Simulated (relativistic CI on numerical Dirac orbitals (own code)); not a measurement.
# The 81-electron sequence from Tl I to Ac IX

Calculated at this level of theory: Dirac-Coulomb-Breit CI, separate exchange-only KLI orbitals for each configuration, QED by a radiative potential, unscaled Slater integrals (own radial code, finite nucleus).

Configurations in the expansion (outside the closed core [Xe] 4f14 5d10): 6s²6p, 6s²5f, 6s6p², 6s²6d, 6p³, 6s5f², 6p5f². Levels of other configurations are missing.

Energies above each ion's lowest level, in eV. Levels are followed by their leading LS label, which can pass from one level to another where the coupling changes.

```
    Ion  6s²6p ²P°1/2  6s²6p ²P°3/2  6s²6d ²D5/2  6s²6d ²D3/2  6s6p² ⁴P1/2
   Tl I             0       0.86192       4.2886       4.2922       4.5308
  Pb II             0        1.6718       8.6993       8.4258       6.1356
 Bi III             0        2.5161        12.25       14.065       7.7019
  Po IV             0        3.4272       15.563       17.724       9.2347
   At V             0        4.4165       22.581       21.376       10.745
  Rn VI             0        5.4915       26.524       25.026       12.236
 Fr VII             0        6.6591       30.527       28.703       13.715
Ra VIII             0        7.9256       34.607       32.435       15.182
  Ac IX             0        9.2975       38.781       36.243       16.644
```

The lowest level keeps the configuration 6s²6p and J = 1/2 throughout.

Between Z = 86 and 89 the energy of 6s²6p ²P°3/2 follows a local power law Z^15.4. For orientation: electrostatic splittings inside a shell grow about linearly with the screened charge, excitations that change n as its square, and fine structure as its fourth power; written in Z itself the exponents are larger, since the screened charge grows faster in proportion.

The members near neutrality are the least accurate: they can be off by several eV, miss lower levels of configurations outside the list, or start from a wrong lowest level.

Time and hardware: 9 timed runs behind this took 0.48 to 0.66 s of wall time each (median 0.52 s), on one thread (processor not recorded).
